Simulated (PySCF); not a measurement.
F3Ge, charge +1, singlet, at a GFN2-xTB geometry (a state made from the parent by changing its charge); DF-B3LYP/aug-pcseg-1 (PySCF).

Input for PySCF:
```python
from pyscf import gto, scf, dft

mol = gto.Mole()
mol.atom = '''
    F    -1.069555   -1.297311    0.037321
    Ge    0.000000    0.000000   -0.000000
    F     1.658496   -0.277901   -0.022770
    F    -0.588941    1.575212   -0.014551
'''
mol.basis = 'aug-pcseg-1'
mol.charge = 1
mol.spin = 0
mol.verbose = 4
mol.build()

mf = dft.RKS(mol)
mf.xc = 'b3lyp'
mf = mf.density_fit(auxbasis='def2-universal-jkfit')
mf.kernel()
```

It wrote (shortened):

```
PySCF version 2.14.0

[INPUT] verbose = 4
[INPUT] num. atoms = 4
[INPUT] num. electrons = 58
[INPUT] charge = 1
[INPUT] spin (= nelec alpha-beta = 2S) = 0
[INPUT] symmetry False subgroup None
[INPUT] Mole.unit = angstrom
[INPUT] Symbol           X                Y                Z      unit          X                Y                Z       unit  Magmom
[INPUT]  1 F     -1.069555000000  -1.297311000000   0.037321000000 AA   -2.021166025159  -2.451562488386   0.070526468695 Bohr   0.0
[INPUT]  2 Ge     0.000000000000   0.000000000000   0.000000000000 AA    0.000000000000   0.000000000000   0.000000000000 Bohr   0.0
[INPUT]  3 F      1.658496000000  -0.277901000000  -0.022770000000 AA    3.134103218687  -0.525156779743  -0.043029063856 Bohr   0.0
[INPUT]  4 F     -0.588941000000   1.575212000000  -0.014551000000 AA   -1.112937193527   2.976719268128  -0.027497404839 Bohr   0.0

nuclear repulsion = 316.00638071868
number of shells = 12
number of NR pGTOs = 193
number of NR cGTOs = 105
basis = aug-pcseg-1
ecp = {}

******** <class 'pyscf.df.df_jk.DFRKS'> ********
method = DFRKS
initial guess = minao
damping factor = 0
level_shift factor = 0
DIIS = <class 'pyscf.scf.diis.CDIIS'>
diis_start_cycle = 1
diis_space = 8
diis_damp = 0
SCF conv_tol = 1e-09
SCF conv_tol_grad = None
SCF max_cycles = 50
direct_scf = False
XC library pyscf.dft.libxc version 7.1.2
    S. Lehtola, C. Steigemann, M. J. T. Oliveira, and M. A. L. Marques,  SoftwareX 7, 1–5 (2018)
XC functionals = b3lyp
    P. J. Stephens, F. J. Devlin, C. F. Chabalowski, and M. J. Frisch,  J. Phys. Chem. 98, 11623 (1994)
radial grids:
    Treutler-Ahlrichs [JCP 102, 346 (1995); DOI:10.1063/1.469408] (M4) radial grids

becke partition: Becke, JCP 88, 2547 (1988); DOI:10.1063/1.454033
pruning grids: <function nwchem_prune>
grids dens level: 3
symmetrized grids: False
atomic radii adjust function: <function treutler_atomic_radii_adjust>
small_rho_cutoff = 0
Set gradient conv threshold to 3.16228e-05
Initial guess from minao.
tot grids = 63432
******** <class 'pyscf.df.df.DF'> ********
auxbasis = def2-universal-jkfit
init E= -2375.98512072908
  HOMO = -0.50791950905991  LUMO = -0.176839828428317  gap/eV = 9.00914
cycle= 1 E= -2375.8141446487  delta_E= 0.171  |g|= 0.859  |ddm|= 3.14
  HOMO = -0.64753517965237  LUMO = -0.449927144566285  gap/eV = 5.37719
cycle= 2 E= -2375.44248876709  delta_E= 0.372  |g|= 1.73  |ddm|= 2.69
  HOMO = -0.744876621093613  LUMO = -0.460228097878798  gap/eV = 7.74568
cycle= 3 E= -2375.97972102801  delta_E= -0.537  |g|= 0.109  |ddm|= 1.59
  HOMO = -0.72281015845  LUMO = -0.432348264857572  gap/eV = 7.90387
cycle= 4 E= -2375.98167403753  delta_E= -0.00195  |g|= 0.0127  |ddm|= 0.15
  HOMO = -0.7234362251483  LUMO = -0.432296272216983  gap/eV = 7.92232
cycle= 5 E= -2375.98169740459  delta_E= -2.34e-05  |g|= 0.00063  |ddm|= 0.00976
  HOMO = -0.723501906283201  LUMO = -0.43229487250127  gap/eV = 7.92415
cycle= 6 E= -2375.98169747835  delta_E= -7.38e-08  |g|= 0.000125  |ddm|= 0.000794
  HOMO = -0.723510052576064  LUMO = -0.43230366199918  gap/eV = 7.92413
cycle= 7 E= -2375.98169748074  delta_E= -2.39e-09  |g|= 4.09e-05  |ddm|= 0.000147
  HOMO = -0.723509162367217  LUMO = -0.432303683368723  gap/eV = 7.92410
cycle= 8 E= -2375.98169748086  delta_E= -1.25e-10  |g|= 3.22e-05  |ddm|= 5.09e-05
  HOMO = -0.723508474959524  LUMO = -0.432303625261113  gap/eV = 7.92409
cycle= 9 E= -2375.98169748105  delta_E= -1.81e-10  |g|= 8.52e-07  |ddm|= 2.57e-05
  HOMO = -0.723508634159314  LUMO = -0.432303593736896  gap/eV = 7.92409
Extra cycle  E= -2375.98169748104  delta_E= 9.09e-12  |g|= 1.59e-06  |ddm|= 2.01e-06
converged SCF energy = -2375.98169748104
```
